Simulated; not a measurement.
Species: Ts0.375+. Configuration: [Rn] 5f14 6d(3/2: 4, 5/2: 5.625) 7s2 7p5 (fractional occupations, a model configuration).

Calculated with a radial shooting solver on a logarithmic mesh with Libxc functionals: Dirac Kohn-Sham, PBE, spin-unpolarised, spherical densities, finite nucleus; open shells fill j = l - 1/2 first; Fermi nuclear charge, rms radius 6.13 fm (estimated from 0.836 A^(1/3) + 0.57 fm).

Energy parts (eV):
| part | energy |
|---|---|
| total | -1456525.65 |
| kinetic | 2198594.00 |
| electron-nucleus | -4142998.02 |
| Hartree | 508855.92 |
| exchange-correlation | -20977.55 |

Orbitals (lengths in bohr, moments of r in powers of bohr; r(max) is where P^2 peaks):
orbital   occ.  eigenvalue (eV)    r(max)  small-component weight
1s1/2        2        -216204.7  0.004635                2.31e-01
2s1/2        2        -44944.55   0.03164                5.77e-02
2p1/2        2        -44036.59   0.01977                5.89e-02
2p3/2        4        -30010.23   0.03280                4.27e-02
3s1/2        2        -12181.41   0.09198                2.03e-02
3p1/2        2        -11687.88   0.08294                2.06e-02
3p3/2        4        -8269.597    0.1080                1.57e-02
3d3/2        4        -7448.627   0.08127                1.56e-02
3d5/2        6        -6900.880   0.08720                1.47e-02
4s1/2        2        -3570.297    0.2042                8.03e-03
4p1/2        2        -3316.925    0.1979                8.00e-03
4p3/2        4        -2328.392    0.2432                6.14e-03
4d3/2        4        -1924.754    0.2292                5.90e-03
4d5/2        6        -1773.707    0.2404                5.54e-03
4f5/2        6        -1246.025    0.1952                5.17e-03
4f7/2        8        -1200.940    0.1999                5.02e-03
5s1/2        2        -978.7196    0.4048                3.12e-03
5p1/2        2        -860.9682    0.4062                3.03e-03
5p3/2        4        -568.6917    0.4896                2.26e-03
5d3/2        4        -394.7302    0.5022                2.01e-03
5d5/2        6        -354.8252    0.5246                1.87e-03
6s1/2        2        -206.9833    0.7866                1.01e-03
6p1/2        2        -161.2870    0.8166                9.14e-04
5f5/2        6        -146.5424    0.5515                1.45e-03
5f7/2        8        -137.3942    0.5631                1.39e-03
6p3/2        4         -92.8177     1.002                6.08e-04
6d3/2        4         -37.7372     1.147                4.15e-04
6d5/2    5.625         -31.4257     1.211                3.67e-04
7s1/2        2         -27.1635     1.679                2.08e-04
7p1/2        2         -15.5334     1.878                1.51e-04
7p3/2        3          -7.3267     2.523                7.35e-05

The highest occupied level is 7p3/2 at -7.327 eV. Summed over all electrons, <r^2> = 92.04 bohr^2, which gives a Langevin (diamagnetic) susceptibility term of -72.9 x 10^-6 cm^3/mol. The density falls to 0.001 e/bohr^3 at r = 4.74 bohr.

The calculation behind this took 0.16 s (wall time) on one thread (processor not recorded).
